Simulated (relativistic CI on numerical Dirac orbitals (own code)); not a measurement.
# Level scheme of Po³¹⁺

These numbers are calculated, not measured: Dirac-Coulomb-Breit CI, KLI orbitals optimised for each configuration, QED by a radiative potential, unscaled Slater integrals (own radial code, finite nucleus).

Configuration list (outside the closed core [Ar] 3d10 4p6 4d10): 4s2 4f7, 4s2 4f6 5s, 4s2 4f5 5s2, 4s 4f8, 4f9. Levels of other configurations are missing.

The lowest level is 4s2 4f7 8S°_7/2, with 61 % of that term; Hund's rules for 4s2 4f7 give 8S° with J = 7/2, in agreement.

| No. | Configuration | Term | J | E (cm⁻¹) | % | Next component (%) | Landé g | jj configuration (%) |
| --- | --- | --- | --- | --- | --- | --- | --- | --- |
| 1 | 4s2 4f7 | 8S° | 7/2 | 0.0 | 61 | 27 6P° | 1.847 | 4f5/2^5 4f7/2^2 (34) |
| 2 | 4s2 4f7 | 8S° | 7/2 | 59826.4 | 15 | 13 4H° | 1.187 | 4f7/2 (69) |
| 3 | 4s2 4f7 | 6P° | 5/2 | 86248.3 | 33 | 28 6D° | 1.537 | 4f5/2^5 4f7/2^2 (66) |
| 4 | 4s2 4f7 | 6I° | 7/2 | 91648.3 | 30 | 23 4H° | 1.012 | 4f5/2^5 4f7/2^2 (61) |
| 5 | 4s2 4f7 | 6I° | 9/2 | 93018.2 | 30 | 24 4H° | 1.065 | 4f5/2^5 4f7/2^2 (82) |
| 6 | 4s2 4f7 | 6I° | 17/2 | 99769.8 | 47 | 31 4K° | 1.193 | 4f5/2^5 4f7/2^2 (65) |
| 7 | 4s2 4f7 | 6P° | 3/2 | 100605.1 | 50 | 24 6D° | 2.046 | 4f5/2^4 4f7/2^3 (43) |
| 8 | 4s2 4f7 | 6I° | 11/2 | 106987.2 | 50 | 20 4H° | 1.072 | 4f5/2^5 4f7/2^2 (52) |
| 9 | 4s2 4f7 | 6I° | 13/2 | 111597.4 | 53 | 15 4H° | 1.132 | 4f5/2^5 4f7/2^2 (48) |
| 10 | 4s2 4f7 | 6I° | 15/2 | 114645.1 | 64 | 19 4K° | 1.191 | 4f5/2^4 4f7/2^3 (49) |
| 11 | 4s2 4f7 | 6D° | 9/2 | 116349.2 | 29 | 24 6I° | 1.233 | 4f5/2^4 4f7/2^3 (61) |
| 12 | 4s2 4f7 | 4D° | 7/2 | 124121.9 | 25 | 18 6D° | 1.358 | 4f5/2^5 4f7/2^2 (54) |
| 13 | 4s2 4f7 | 4G° | 5/2 | 132827.4 | 21 | 16 4F° | 1.022 | 4f5/2^5 4f7/2^2 (49) |
| 14 | 4s2 4f7 | 6I° | 7/2 | 139000.2 | 26 | 16 6D° | 1.063 | 4f5/2^4 4f7/2^3 (49) |
| 15 | 4s2 4f7 | 6G° | 11/2 | 139836.3 | 30 | 21 6F° | 1.263 | 4f5/2^5 4f7/2^2 (47) |
| 16 | 4s2 4f7 | 4F° | 9/2 | 142327.4 | 19 | 17 4G° | 1.230 | 4f5/2^5 4f7/2^2 (51) |
| 17 | 4s2 4f7 | 4N° | 17/2 | 142795.0 | 28 | 27 2M° | 1.019 | 4f5/2^4 4f7/2^3 (61) |
| 18 | 4s2 4f7 | 6P° | 5/2 | 143091.8 | 35 | 19 4D° | 1.500 | 4f5/2^4 4f7/2^3 (45) |
| 19 | 4s2 4f7 | 6D° | 1/2 | 145456.5 | 85 | 8 4P° | 3.017 | 4f5/2^4 4f7/2^3 (56) |
| 20 | 4s2 4f7 | 6D° | 3/2 | 147604.4 | 48 | 19 4D° | 1.714 | 4f5/2^4 4f7/2^3 (46) |
| 21 | 4s2 4f7 | 6G° | 3/2 | 148958.3 | 30 | 26 4F° | 0.721 | 4f5/2^4 4f7/2^3 (69) |
| 22 | 4s2 4f7 | 6I° | 13/2 | 151659.0 | 18 | 16 4H° | 1.088 | 4f5/2^5 4f7/2^2 (52) |
| 23 | 4s2 4f7 | 4G° | 11/2 | 152310.6 | 22 | 19 2H° | 1.119 | 4f5/2^5 4f7/2^2 (47) |
| 24 | 4s2 4f7 | 6G° | 13/2 | 156947.7 | 38 | 21 4H° | 1.248 | 4f5/2^5 4f7/2^2 (41) |
| 25 | 4s2 4f7 | 4F° | 7/2 | 161503.3 | 23 | 22 4G° | 1.065 | 4f5/2^5 4f7/2^2 (49) |
| 26 | 4s2 4f7 | 4G° | 9/2 | 164353.3 | 21 | 17 6D° | 1.163 | 4f5/2^4 4f7/2^3 (50) |
| 27 | 4s2 4f7 | 4D° | 1/2 | 164691.4 | 51 | 40 6F° | -0.204 | 4f5/2^4 4f7/2^3 (46) |
| 28 | 4s2 4f7 | 4N° | 19/2 | 165641.6 | 43 | 24 4L° | 1.038 | 4f5/2^4 4f7/2^3 (94) |
| 29 | 4s2 4f7 | 4N° | 23/2 | 166680.8 | 53 | 32 2O° | 1.072 | 4f5/2^4 4f7/2^3 (92) |
| 30 | 4s2 4f7 | 4I° | 15/2 | 168988.2 | 27 | 18 2K° | 1.132 | 4f5/2^5 4f7/2^2 (54) |

Energies count from the lowest computed level; ° marks odd parity. Filled j subshells are mostly left out of the jj labels.

The mean weight of the leading LS term, summed over parents, in these 30 levels is 37 %, and that of the leading jj configuration (from the same eigenvectors) 56 %, so the LS labels are nominal.

At this charge energies of transitions that change n are usually good to better than 1 %, and those within a shell (Δn = 0) to a few per cent. Terms inside the open d or f shell come out too wide with unscaled integrals, by 10 to 20 % near the neutral atom and by less at high charge.

LS names give the leading component of a level, which can be under half, so a name can repeat, a term be missing and a line seem to break the LS rules.

The run behind this took 0.91 s on one thread (processor not recorded).
